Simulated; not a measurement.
Ideal-gas functions of H₄SeSiTe, SMILES `[SeH][SiH2][TeH]` at 600 K and 1 bar, from a frequency run at PBE0-D4/def2-TZVP.

Molar mass 238.68 g/mol, point group C1 (symmetry number 1), electronic degeneracy 1, moments of inertia 62.309, 754.641, 806.378 u Å². Harmonic wavenumbers (cm⁻¹, unscaled): 78, 123, 189, 323, 416, 422, 579, 629, 684, 791, 933, 2155, 2222, 2234, 2422.

Use S(trans) = R[1.5 ln M + 2.5 ln T − 1.1517]; rotational temperatures θ = 24.2544 K / I; S(rot) = R[ln(√π/σ · √(T³/θAθBθC)) + 1.5]; for each mode x = 1.438777 ν̃/T, S = R[x/(eˣ − 1) − ln(1 − e⁻ˣ)] and H = RT x/(eˣ − 1); 1 cm⁻¹ = 0.0119627 kJ/mol; R = 8.31446 J/(mol·K).

Task: By hand: the entropy, in J/(mol·K).

Result: Translation 191.7. Rotation: θ = 0.3893, 0.0321, 0.0301 K, giving 129.8. Vibration, mode by mode: 22.27, 18.50, 14.97, 10.64, 8.67, 8.56, 6.22, 5.64, 5.07, 4.14, 3.16, 0.29, 0.26, 0.25, 0.17, in all 108.8. Electronic 0.0. Sum 430.3 J/(mol·K).

Task: By hand: H − E and G − E in kJ/mol, counted from the electronic energy.

Result: Zero-point energy ½ × 14200 × 0.0119627 = 84.9; thermal vibration 31.8; translation, rotation and pV give 4 RT = 20.0. H − E = 136.7 kJ/mol, and G − E = 136.7 − 600 × 430.3/1000 = -121.5 kJ/mol.

Vibration gives 25 % of the entropy, 40.8 J/(mol·K) of it from the modes under 150 cm⁻¹: soft modes count most, and the harmonic formula is weakest for them. The sum counts one conformer and one mirror image; others add a mixing term.

Wall-clock times of runs on this molecule (7 atoms): PBE0-D4/def2-TZVP relaxation, 16 s; PBE0-D4/def2-TZVP vibrational analysis, 45 s. They ran on 4 threads of Intel Xeon 6975P-C. The hosts were shared with other jobs. The program was a development build.
